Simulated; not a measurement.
Basis-set extrapolation for CH₅BO₂S, SMILES `COB(O)S` (PBE0-D4/def2-TZVP geometry, frozen core). Multiplicity 1, RHF reference.

```json
{"": "HF", "def2-TZVPP": "-612.953177", "def2-QZVPP": "-612.974753"}
{"": "MP2 correlation", "def2-TZVPP": "-0.922771", "def2-QZVPP": "-0.994937"}
{"": "CCSD(T) correlation", "def2-TZVPP": "-0.997281", "def2-QZVPP": "not run"}
```

Energies in hartree. Use E(X) = E(∞) + A·exp(−7.88·√X) for Hartree–Fock and E(X) = E(∞) + B·X^(−2.97) for correlation, with X = 3 and 4, and add CCSD(T) minus MP2 of the smaller set to the MP2 limit.

Problem. What is the CCSD(T) energy at the basis-set limit?

Solution. HF limit: -612.974753 + (-0.021576) × 0.13774 = -612.97772. MP2 limit: -0.994937 + (-0.072166) × 0.74074 = -1.04839. Higher-order term: -0.997281 − (-0.922771) = -0.07451. Total: -614.10062 hartree, 94.2 kcal/mol below CCSD(T)/def2-TZVPP.

Wall times of runs on this molecule (10 atoms): PBE0-D4/def2-TZVPP single point, 0.85 s; PBE0-D4/def2-TZVP vibrational analysis, 45 s. They ran on 4 threads of AMD EPYC 9R45. The hosts were shared with other jobs. The program was a development build.
